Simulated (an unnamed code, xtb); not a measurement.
**Two structures of GeH4SiSn**

Structure a is a singlet given by its coordinates and structure b is a singlet given by its coordinates. Both are isolated molecules in the gas phase, relaxed with PBE0-D3(BJ)/def2-SVP.

a (Å):

```xyz
7

Ge    2.1466    1.4961   -2.6611
Si    1.5773    0.1176   -0.7173
Sn   -0.5718    0.6536   -2.0859
H     1.7358    0.7623    0.6200
H     2.0852   -1.2864   -0.7297
H     0.9677    0.5392   -3.4916
H     0.6643    2.3205   -2.3176
```

Close contacts (Å): Ge1–Si2 2.45, Ge1–Sn3 2.90, Si2–Sn3 2.60, Ge1–H6 1.73, Ge1–H7 1.73, Si2–H4 1.49, Si2–H5 1.49, Sn3–H6 2.09, Sn3–H7 2.09.

b (Å):

```xyz
7

Ge   -0.9682   -2.0029   -1.4818
Si   -2.3366   -0.0106   -2.0203
Sn   -1.2748   -0.5488    0.6360
H    -1.7670    0.8961   -3.0618
H    -3.6776   -0.5290   -2.4248
H    -2.6540    0.9671   -0.8723
H     0.1523   -0.8585   -0.7729
```

Close contacts (Å): Ge1–Si2 2.48, Ge1–Sn3 2.59, Si2–Sn3 2.91, Ge1–H7 1.75, Si2–H4 1.49, Si2–H5 1.49, Si2–H6 1.54, Sn3–H7 2.03.

Energies in hartree; the thermal terms are from PBE0-D3(BJ)/def2-SVP harmonic frequencies (ideal gas, rigid rotor, one conformer each, 200 K, 1 atm) and include the zero-point energy:

```
                                a            b
E, CCSD(T)/def2-TZVP  −2580.679124  −2580.683909
   zero-point energy      0.030076      0.030836
        H(200 K) − E      0.033691      0.034819
        G(200 K) − E      0.010629      0.011023
```

Q: Work out ΔE, ΔE₀, ΔH and ΔG for a → b in kJ/mol (1 Eh = 2625.50 kJ/mol) and the equilibrium ratio [b]/[a].

A: 1. ΔE = −2580.683909 − (−2580.679124) = −0.004785 Eh = −12.56 kJ/mol.
2. ΔE₀ = ΔE + ΔZPE = −0.004785 + (+0.000760) Eh = −10.57 kJ/mol.
3. ΔH = ΔE + (+0.001128) Eh = −9.60 kJ/mol.
4. ΔG = ΔE + (+0.000394) Eh = −11.53 kJ/mol, so ΔS = (ΔH − ΔG)/T = +9.6 J/(mol K).
5. kT = 0.6334 mEh, so K = [b]/[a] = exp(−ΔG/kT) = exp(+6.93) ≈ 1.0 × 10^3.

Structure b is favoured at this temperature. An error of 4 kJ/mol in ΔG would change K by a factor of 11. Mirror images and further conformers aren't counted.

Other levels gave ΔE = −3.2 (PBE0-D3(BJ)/def2-SVP); −13.7 (HF/def2-TZVP); −20.4 (MP2/def2-TZVP) kJ/mol. The correlated steps freeze 18 core orbitals; the filled d shell of Ge and Sn is correlated, in a basis made for valence electrons. Atoms past krypton carry core potentials in the def2 sets, without spin–orbit terms. Programs: unnamed code.

The unnamed code was a development build.
